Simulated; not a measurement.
Reactions of C2H8ClInN2 (`C[N](C)[In]([NH2])[Cl]`).

Computed with an electronic-structure code on PBE0-D4/def2-TZVP structures; ΔE is electronic, products minus reactants. CCSD(T)/CBS is the MP2 limit (def2-TZVPP, def2-QZVPP) plus CCSD(T) − MP2 in def2-TZVPP, frozen cores. This one scheme is used for every species, atoms too. Functionals use def2-TZVPP. Open shells (•) are unrestricted, without spin–orbit coupling. Spin–orbit coupling would lower the free atoms: a little for C, Cl; strongly for In. Elements past krypton have def2 core potentials. For In outer-core shells are correlated without core-valence functions, so the limit isn't a true one: a few kJ/mol of doubt a bond, and 10 to 20 or more in all where bonds break to atoms. Each species was taken in one conformer, which may not be the lowest.

```tsv
reaction	PBE-D4 (kJ/mol)	HF/CBS(def2) (kJ/mol)	r2SCAN-D4 (kJ/mol)	CCSD(T)/CBS(def2) (kJ/mol)
`C[N](C)[In]([NH2])[Cl]` + NH₃ → `[NH2][In]([NH2])[Cl]` + dimethylamine	-2	-18	-4	1
`C[N](C)[In]([NH2])[Cl]` + H₂S → `C[N](C)[In]([SH])[Cl]` + NH₃	-88	-89	-89	-84
`C[N](C)[In]([NH2])[Cl]` + silanol → `[NH2][In]([Cl])[O][SiH3]` + dimethylamine	-34	-61	-40	-36
`C[N](C)[In]([NH2])[Cl]` → 2 C• + Cl• + 8 H• + In• + 2 N•	4882	3335	4771	4802
`C[N](C)[In]([NH2])[Cl]` + CH₄ → `[CH3][In]([NH2])[Cl]` + dimethylamine	14	6	16	21
`C[N](C)[In]([NH2])[Cl]` + ethane → `C[CH2][In]([NH2])[Cl]` + dimethylamine	16	20	19	23
`C[N](C)[In]([NH2])[Cl]` → `[NH2][InH][Cl]` + `C=NC`	105	68	107	116
`C[N](C)[In]([NH2])[Cl]` + HCl → `[NH2][In]([Cl])[Cl]` + dimethylamine	-107	-143	-114	-102
`C[N](C)[In]([NH2])[Cl]` + NH₃ → `C[N](C)[In]([NH2])[NH2]` + HCl	123	141	129	121
`C[N](C)[In]([NH2])[Cl]` + H₂O → `C[N](C)[In]([OH])[Cl]` + NH₃	-21	-25	-23	-17
```

Largest T1 diagnostic: 0.015, for In•.

Wall times of runs on species here (2 to 16 atoms): PBE0-D4/def2-TZVPP single point (19 runs), 0.2 to 23 s each on 2 to 4 threads, plus one NVIDIA H100 GPU for 5 of the runs; PBE0-D4/def2-TZVP vibrational analysis (15 runs), 0.8 s to 3.5 min each on 2 to 4 threads, plus one NVIDIA H100 GPU for one of the runs. They ran on various AMD EPYC and Arm Neoverse processors (where recorded). Some hosts and some GPUs were shared, and the program was a development build.
